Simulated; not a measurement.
Spin polarisation of the 5f13 shell in neutral mendelevium. Start: [Rn] 5f(up 6.5, down 6.5) 7s2; electrons of 5f are moved from spin down to spin up, other shells keep equal spins. Method: non-relativistic Kohn-Sham, PBEsol, spin-polarised, spherical densities, point nucleus; computed with a radial shooting solver on a logarithmic mesh with Libxc functionals.

moment (Bohr magnetons),E - E(0) (eV),e(5f up) (eV),e(5f down) (eV),7s down minus up (eV)
0,0.000,-14.928,-14.928,0.000
0.25,-0.009,-15.004,-14.852,0.005
0.5,-0.038,-15.078,-14.776,0.009
0.75,-0.085,-15.151,-14.698,0.014
1,-0.151,-15.224,-14.619,0.019

At moment 1 the spin-polarisation energy is -0.151 eV and the 5f exchange splitting 0.605 eV, that is 0.605 eV per Bohr magneton; E = -I m^2/4 would give I = 0.605 eV.

Time and hardware: 5 timed runs behind this took 0.22 to 0.24 s of wall time each (median 0.23 s), on one thread (processor not recorded).
